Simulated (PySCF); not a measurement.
Se(Et)(GeH3) (C2H8GeSe), SMILES CC[Se][GeH3]. Atoms are numbered in the order given.

```xyz
12

Se     0.5139     0.4616     0.8233
C      1.8087    -0.6310    -0.1800
C      2.0405    -0.1829    -1.6074
H      1.4767    -1.6784    -0.1252
H      2.7292    -0.5519     0.4179
H      2.3642     0.8675    -1.6484
H      1.1279    -0.2737    -2.2165
H      2.8192    -0.8024    -2.0822
Ge    -1.4230    -0.2263    -0.3124
H     -1.4233    -1.7644    -0.4155
H     -2.6122     0.2627     0.5291
H     -1.5139     0.3706    -1.7305
```

Coordinates come from a PBE0-D3(BJ)/def2-SVP optimisation. This is a generated structure with no PubChem entry under its InChIKey; it may be hypothetical. The values are those of a single conformer.

Two levels are set side by side: PBE/pcSseg-1 (PySCF) and PBE0/pcSseg-1 (PySCF). GIAO shifts against GeH4 (⁷³Ge), Me2Se (⁷⁷Se), TMS (¹H), TMS (¹³C) at the same level; non-relativistic, no solvent, atoms listed together averaged. Differences are taken from unrounded values.

| quantity | PBE0 |
|---|---|
| δ(⁷⁷Se) of Se1 (ppm) | -186.9 |
| δ(¹³C) of C2 (ppm) | 29.0 |
| δ(¹³C) of C3 (ppm) | 21.9 |
| δ(¹H) of H4, H5 (ppm) | 2.61 |
| δ(⁷³Ge) of Ge9 (ppm) | 153.2 |

Question: What does PBE give, and how far is it from PBE0? (The exact figures need the calculation; the answer reports its results.)

Answer: 
| quantity | PBE | PBE minus PBE0 |
|---|---|---|
| δ(⁷⁷Se) of Se1 (ppm) | -177.6 | 9.3 |
| δ(¹³C) of C2 (ppm) | 32.3 | 3.3 |
| δ(¹³C) of C3 (ppm) | 22.4 | 0.5 |
| δ(¹H) of H4, H5 (ppm) | 2.74 | 0.12 |
| δ(⁷³Ge) of Ge9 (ppm) | 168.1 | 14.9 |

Rough cost on one machine, each run with all the roots and properties that it gave: PBE0 against PBE within a factor of 2.
